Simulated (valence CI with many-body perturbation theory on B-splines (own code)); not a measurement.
**Md⁶⁸⁺ in three bases**

Calculated by valence CI with perturbative core correlation (CI+MBPT): five valence electrons over a frozen Dirac-Fock core [Ar] 3d10, a basis of 9 s, 9 p, 8 d, 6 f, 3 g, 1 h functions for each j, with the one-electron correlation potential Σ1, the two-electron term Σ2, the three-electron term Σ3, Breit, model QED; selected CI, second order for the rest, scaled by the run's own slope (own B-spline code, finite nucleus).

No measured spectrum was set against this ion. As an estimate, large intervals hold to a few tenths of a per cent, small ones and those within an open d or f shell to about a per cent. Among the levels kept, up to 670 cm⁻¹ of a level comes from second order outside the variational space, and about a tenth of that is noise between levels of different J, which matters for small intervals.

The reference run has the lowest level (4s^2 4p1/2^2 4p3/2) J=3/2 and an ionisation energy of 4975.84 eV. Its largest variational space holds 20000 state functions.

Levels are named by their leading jj configuration (3d3/2^4 stands for four electrons in 3d with j = 3/2), which in mixed levels can hold well under half, so a name can repeat and another be missing. Letters in brackets count levels of one name in rising energy.

Changed runs:
A. basis 6 s, 6 p, 5 d, 3 f, 1 g
B. basis 5 s, 5 p, 4 d, 2 f

Excitation energies of the reference run in cm⁻¹, and shifts in cm⁻¹:

```csv
Level,Reference,A,B
(4s^2 4p1/2^2 4d3/2) J=3/2,2054690,+142,+986
(4s^2 4p1/2^2 4d5/2) J=5/2,2970640,+201,+1196
(4s^2 4p1/2 4p3/2^2) J=3/2,4114340,-231,-769
(4s^2 4p1/2 4p3/2^2) J=5/2,4177880,-76,-189
(4s^2 4p1/2 4p3/2^2) J=1/2,4266060,-12,+70
(4s^2 4p1/2^2 4f5/2) J=5/2,5196370,+935,+3874
(4s^2 4p1/2^2 4f7/2) J=7/2,5481370,+1074,+4144
(4s 4p1/2^2 4p3/2^2) J=5/2,5551650,-222,-729
(4s 4p1/2^2 4p3/2^2) J=1/2,5744950,-64,-85
(4s 4p1/2^2 4p3/2^2) J=3/2,5759390,-100,-159
(4s^2 4p1/2 4p3/2 4d3/2) J=5/2 [a],6153080,-108,+12
(4s^2 4p1/2 4p3/2 4d3/2) J=3/2 [a],6165490,-144,-103
Ionisation energy (eV),4975.84,-0.06,-0.20
```

Time and hardware: 3 timed runs behind this needed 35 to 71 s of wall time each, on one thread of Arm Neoverse V1. The hosts were shared with other jobs.
